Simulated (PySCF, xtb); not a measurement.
CH4Cl2OSi, SMILES [SiH](Cl)(Cl)OC.

GFN2-xTB (xtb) at its own geometry gives an orbital gap of 6.92 eV and a dipole moment of 2.98 D.

Geometry optimised at PBE0-D3(BJ)/def2-SVP. One conformer was computed; it need not be the lowest.

Q: What does M06-2X/def2-TZVP (PySCF) give? (Estimate from the structure and the level; the computed values follow.)

A: gap 11.63 eV (levels -10.39 and 1.24 eV), dipole 2.11 D.
